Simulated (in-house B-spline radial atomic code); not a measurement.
Lv⁵⁺. Computed with a B-spline radial atomic code. Model: all-electron spherical atom, spin shells full or empty, radial basis limit, no spin-orbit coupling, Breit or QED, empty-state partial waves extrapolated as (l+1/2)^-4, RPA, G0W0 and static COHSEX of the highest shell as one setting changes (uncorrelated shells keep exact exchange).

Configuration taken from the isoelectronic series.

Empty levels are discrete states of a finite basis, so the steps are uneven.

Without the two-electron picture change, core correlation of heavy ions comes too large.

Given: element Lv; charge 5; filled core Rn; hamiltonian one-electron scalar X2C; mean-field start Hartree-Fock; highest l of empty states 9; nuclear rms radius 6.1226 fm; lowest nl shells left uncorrelated 16; highest mean-field shell 7s up; box radius 10.43 bohr.

Shell: 5f 7 7, 6d 5 5, 7s 1 0 (electrons up and down).

| highest empty level kept (hartree) | RPA correlation energy (hartree) | G0W0 level (eV) | G0W0 minus most complete (meV) | COHSEX level (eV) | linearised minus solved G0W0 (meV) |
| --- | --- | --- | --- | --- | --- |
| 12 | -0.42403 | -74.651 | 119.1 | -76.128 | -0.1 |
| 24 | -0.45607 | -74.74 | 30.4 | -76.35 | -0.1 |
| 42 | ? | ? | ? | ? | ? |
| 72 | -0.47307 | -74.767 | 2.9 | -76.426 | -0.1 |
| 120 | -0.47366 | -74.769 | 1.4 | -76.43 | -0.1 |
| 216 | -0.47406 | -74.77 | 0.6 | -76.434 | -0.1 |
| 360 | -0.47421 | -74.77 | 0.2 | -76.435 | -0.1 |
| 720 | -0.47426 | -74.77 | 0.1 | -76.436 | -0.1 |
| 1440 | -0.47428 | -74.77 | 0 | -76.436 | -0.1 |
| 3000 | ? | ? | ? | ? | ? |
| 7200 | -0.47428 | -74.77 | 0 | -76.436 | -0.1 |
| 24000 | -0.47428 | -74.77 | 0 | -76.436 | -0.1 |

(1) What follows for highest empty level kept = 3000?

(2) What follows for highest empty level kept = 42?

Answers

(1) RPA correlation energy -0.47428 hartree; G0W0 level -74.77 eV; G0W0 minus most complete 0 meV; COHSEX level -76.436 eV; linearised minus solved G0W0 -0.1 meV.

(2) RPA correlation energy -0.46833 hartree; G0W0 level -74.761 eV; G0W0 minus most complete 9.7 meV; COHSEX level -76.406 eV; linearised minus solved G0W0 -0.1 meV.

Timing: 12 timed runs behind this took 2 to 2.6 s of wall time each (median 2.4 s), on one thread of Arm Neoverse N1. The hosts were shared with other jobs, which can slow a run.
